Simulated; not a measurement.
Values are calculated unless marked as measured or tabulated.
Es57+, configuration [Kr] 4d6. Code: a radial shooting solver on a logarithmic mesh with Libxc functionals. Model: scalar-relativistic Kohn-Sham, BLYP, spin-polarised, spherical densities, finite nucleus; open shells are filled with parallel spins first (spin-orbit coupling, left out, can overturn this in heavy ions); Fermi nuclear charge, rms radius 5.85 fm (estimated from 0.836 A^(1/3) + 0.57 fm).

Unscreened Slater integrals over Kohn-Sham orbitals (cm^-1). They are taken over the spin-up orbitals.

integral,value
"F0(4d,4d)",702790
"F2(4d,4d)",356630
"F4(4d,4d)",243300
"F0(4d,4p)",699840
"F2(4d,4p)",356370
"G1(4d,4p)",441600
"G3(4d,4p)",283580
"F0(4d,4s)",720330
"G2(4d,4s)",357660
"F0(4p,4p)",699230
"F2(4p,4p)",361900
"F0(4p,4s)",718970
"G1(4p,4s)",477210
"F0(4s,4s)",741630

Derived for the open shells (J is the average intra-shell exchange parameter used in DFT+U). 4d: Racah B = F2/49 - 5 F4/441 = 4520 cm^-1, C = 35 F4/441 = 19310 cm^-1, C/B = 4.27, F4/F2 = 0.682, J = (F2 + F4)/14 = 42850 cm^-1.

Time and hardware: the run behind this needed 0.26 s of wall time on one thread (processor not recorded).
